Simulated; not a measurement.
# One elementary step

Start structure (C2H8OSi, singlet), relaxed at PBE0-D4/def2-TZVP:

```json
{"atom": "Si1", "x (Å)": "0.6530", "y (Å)": "0.9554", "z (Å)": "-0.1973"}
{"atom": "C2", "x (Å)": "0.0131", "y (Å)": "-0.7887", "z (Å)": "-0.0751"}
{"atom": "C3", "x (Å)": "-1.3891", "y (Å)": "-0.8672", "z (Å)": "0.5239"}
{"atom": "H4", "x (Å)": "-2.1135", "y (Å)": "-0.3096", "z (Å)": "-0.0759"}
{"atom": "H5", "x (Å)": "-0.2527", "y (Å)": "1.7870", "z (Å)": "-1.0449"}
{"atom": "H6", "x (Å)": "0.6953", "y (Å)": "1.5922", "z (Å)": "1.1528"}
{"atom": "O7", "x (Å)": "2.1656", "y (Å)": "0.8794", "z (Å)": "-0.8567"}
{"atom": "H8", "x (Å)": "0.7221", "y (Å)": "-1.3698", "z (Å)": "0.5242"}
{"atom": "H9", "x (Å)": "0.0300", "y (Å)": "-1.2283", "z (Å)": "-1.0780"}
{"atom": "H10", "x (Å)": "-1.7419", "y (Å)": "-1.8995", "z (Å)": "0.5843"}
{"atom": "H11", "x (Å)": "-1.4173", "y (Å)": "-0.4534", "z (Å)": "1.5354"}
{"atom": "H12", "x (Å)": "2.6355", "y (Å)": "1.7023", "z (Å)": "-0.9929"}
```

The step: C₂H₈OSi (CC[SiH2]O) → SiH₄O ([OH][SiH3]) + C₂H₄ (C=C); bonds formed: Si1–H4; bonds broken: Si1–C2, C3–H4. Basis: def2-TZVPP and def2-QZVPP; cores frozen in the correlated methods. Extrapolation: Hartree–Fock as exp(−7.88 √X), correlation as X^−2.97. Energies below are by CCSD(T) at an estimated basis limit (MP2 extrapolated from triple and quadruple zeta, plus CCSD(T) − MP2 in triple zeta).

(1) What are the electronic barrier and the energy of the step, from the start structure to the end structure? (An estimate is asked for; the value comes from the calculation.)

The T1 diagnostic stays at or below 0.016.

## Answers

(1) Computed: Barrier 304.4 kJ/mol; step energy 135.0 kJ/mol (uphill); reverse barrier, their difference, 169.4 kJ/mol. Barrier and step energy count from the start structure, the reverse barrier from the end structure.

The saddle point: One imaginary mode of 922i cm⁻¹.
```tsv
pair	start (Å)	saddle (Å)	end (Å)
Si1–H4	3.04	1.60	1.49
Si1–C2	1.86	2.18	3.44
C3–H4	1.09	1.61	3.03
```

Zero-point energy (harmonic, PBE0-D4): ZPE is 252.9 kJ/mol at the start and 244.5 kJ/mol at the saddle, so the barrier goes from 304.4 to 296.0 kJ/mol.

Labels in which every atom is bracketed show which atoms are joined, not bond orders.

For scale, one of the runs: CCSD(T)/def2-TZVPP, 247 basis functions, launched by `dft run in.yaml --threads 4 --pin off --events-out ev --progress --plain --max-ram 9574MiB`. Time: 120 s of wall clock on 4 CPU threads of an Arm Neoverse V1; the host was shared. Peak host memory: 5.1 GiB.
